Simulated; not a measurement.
Calculated with an electronic-structure code (gas phase, PBE0-D4/def2-TZVP geometries, no zero-point term in ΔE). CCSD(T)/CBS is the MP2 limit (def2-TZVPP, def2-QZVPP) plus CCSD(T) − MP2 in def2-TZVPP, frozen cores. This one scheme is used for every species. Functionals use def2-TZVPP. Each species was taken in one conformer, which may not be the lowest.

Reaction (cleavage of the B–B bond): `FBB(F)F` + `N=CO` → `O/C=N/BF` + `FBF`

`FBB(F)F`:

Z-matrix (Å, degrees):
```
B
B 1 1.719
F 1 1.322 2 119.8
H 1 1.202 2 123.9 3 180.0
F 2 1.321 1 121.8 3 -90.8
F 2 1.321 1 121.8 3 91.2
```

`N=CO`:

```xyz
6

N     0.665    0.119   -0.787
C     0.046    0.033    0.305
O    -1.247   -0.300    0.365
H     1.633    0.382   -0.643
H     0.443    0.206    1.307
H    -1.540   -0.440   -0.547
```

`O/C=N/BF`:

Z-matrix (Å, degrees):
```
C
N 1 1.241
O 1 1.336 2 124.6
H 1 1.092 2 125.2 3 -179.8
B 2 1.386 1 152.7 3 -174.7
H 3 0.968 1 107.8 2 -0.2
F 5 1.335 2 120.0 1 -98.2
H 5 1.197 2 121.6 1 86.0
```

`FBF`:

Cartesian coordinates in Å:
```
F -0.757 -0.862 0.597
B 0.001 0.001 -0.040
F 0.719 0.837 0.674
H 0.037 0.024 -1.230
```

CCSD(T)/CBS gives -30.2 kcal/mol.

(1) Another level gave -32.7 kcal/mol. Which?
A. PBE-D4/def2-TZVPP
B. RPA@PBE/def2-TZVPP
C. CCSD/def2-TZVPP
D. r2SCAN-D4/def2-TZVPP

Largest T1 diagnostic among the species: 0.015.

Answers

(1) D. r2SCAN-D4 -32.7, CCSD/def2-TZVPP -30.1, PBE-D4 -31.1, RPA@PBE/def2-TZVPP -28.5 kcal/mol.

Leaving LDA and LC-ωPBE aside and taking each functional with its dispersion term where it has one, the values, not all of them listed here, spread over 2.8 kcal/mol, from r2SCAN-D4 to ωB97X-V. LDA lies −3.1 kcal/mol from PBE without D4. At CCSD(T), def2-SVP lies −3.3 kcal/mol from the extrapolated value and def2-TZVPP −0.0 kcal/mol.

CCSD(T)/CBS has its own doubt, a few kJ/mol and more with outer-core shells, so smaller differences from it don't rank the levels.

Wall-clock times of runs on species here (4 to 8 atoms): PBE0-D4/def2-TZVPP single point (4 runs), 0.6 to 1.9 s each; CCSD(T)/def2-SVP single point (4 runs), 0.4 to 3.3 s each; r2SCAN-D4/def2-TZVPP single point (4 runs), 1.6 to 3.7 s each; MP2/def2-QZVPP single point (2 runs), 11 to 14 s each; CCSD(T)/def2-TZVPP single point (4 runs), 4.1 to 75 s each; CCSD(T)/def2-QZVPP single point (2 runs), 46 s to 9.2 min each. They ran on 2 threads of Arm Neoverse V1 or Arm Neoverse V2 (where recorded). Some hosts were shared, so the times are rough. The program was a development build.
